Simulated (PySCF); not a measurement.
# Simulated absorption spectrum

Species: Zr(C5H4CN)Cl3, C6H4Cl3NZr (singlet state).
SMILES: `N#C[c-]12->[Zr+]345([Cl])([Cl])([Cl])<-[cH]([cH]->3[cH]->41)[cH]->52`

Computed with TDDFT B3LYP/def2-SVPD, vertical, gas phase, core orbitals frozen in the response, def2 core potentials past Kr in PySCF. Isolated species at its PBE0-D3(BJ)/def2-SVP geometry, gas phase. Spin–orbit coupling is left out.

Computed states:

| state | E (eV) | f |
| --- | --- | --- |
| S1 | 4.34 | 0.0002 |
| S2 | 4.41 | 0.065 |
| S3 | 4.48 | 0.0094 |
| S4 | 4.59 | 0.015 |
| S5 | 4.72 | 0.033 |
| S6 | 4.85 | 0.016 |
| S7 | 5.25 | 0.027 |
| S8 | 5.34 | 0.028 |
| S9 | 5.49 | 0.0007 |
| S10 | 5.50 | 0.0033 |

Each state is given a Gaussian of 0.5 eV full width at half maximum, with ε(max) = 2.175×10⁸ f / Δν̃ (Δν̃ the width in cm⁻¹). The cross-section is σ = 3.8235×10⁻²¹ ε cm², given in Mb (10⁻¹⁸ cm²). The width is an assumption, not a result. The curve ends short of the highest state used, and states not computed would add to its high-energy end.

Question: Give the broadened spectrum and its maxima.

Answer: 
E (eV), σ (Mb) and a bar:
```
     3.59       0.01 
     3.62       0.01 
     3.65       0.02 
     3.68       0.04 
     3.71       0.06 
     3.74       0.10 
     3.77       0.16 
     3.80       0.24 
     3.83       0.36 
     3.86       0.52 #
     3.89       0.74 #
     3.92       1.05 #
     3.95       1.44 ##
     3.99       2.15 ###
     4.02       2.83 ####
     4.05       3.67 #####
     4.08       4.66 ######
     4.11       5.81 ########
     4.14       7.11 ##########
     4.17       8.54 ############
     4.20      10.08 ##############
     4.23      11.70 ################
     4.26      13.34 ##################
     4.29      14.96 ####################
     4.32      16.50 ######################
     4.35      17.93 ########################
     4.38      19.18 ##########################
     4.41      20.23 ############################
     4.44      21.05 #############################
     4.47      21.62 #############################
     4.50      21.93 ##############################
     4.53      22.01 ##############################
     4.56      21.85 ##############################
     4.59      21.49 #############################
     4.62      20.95 #############################
     4.65      20.25 ############################
     4.68      19.44 ##########################
     4.71      18.52 #########################
     4.74      17.55 ########################
     4.78      16.20 ######################
     4.81      15.19 #####################
     4.84      14.23 ###################
     4.87      13.34 ##################
     4.90      12.55 #################
```

Maxima: 274 nm (4.52 eV), ε about 5800, made up of S2 (52%), S4 (14%) and S5 (20%) (ε in L mol⁻¹ cm⁻¹; maxima over ε = 5, shares over 10%).

Question: Coming from long wavelengths, where does ε first pass 100 L mol⁻¹ cm⁻¹?

Answer: At about 323 nm (3.84 eV), 0.50 eV below S1.

Question: What would ε be at 4.52 eV, the highest of these maxima, with half the width (0.25 eV)?

Answer: About 6930 L mol⁻¹ cm⁻¹ against 5760, a factor of about 1.2; a lone state at its own centre would give exactly 2.

Question: On this curve, what absorbance would a 10⁻³ mol/L sample give at 280 nm over a 1 cm path?

Answer: 280 nm is 4.428 eV, where ε is about 5400 L mol⁻¹ cm⁻¹, so A = ε c l ≈ 5.4 (Beer–Lambert, with the gas-phase spectrum and the assumed width).

The vertical ionisation energy (ΔSCF) is 9.84 eV, 4.34 eV above S10.

Run time: the TDDFT B3LYP/def2-SVPD run behind this (15 atoms in its input) took 11 min of wall time on one thread of Arm Neoverse V1, with a peak memory of 1.6 GiB. The host was shared with other jobs.
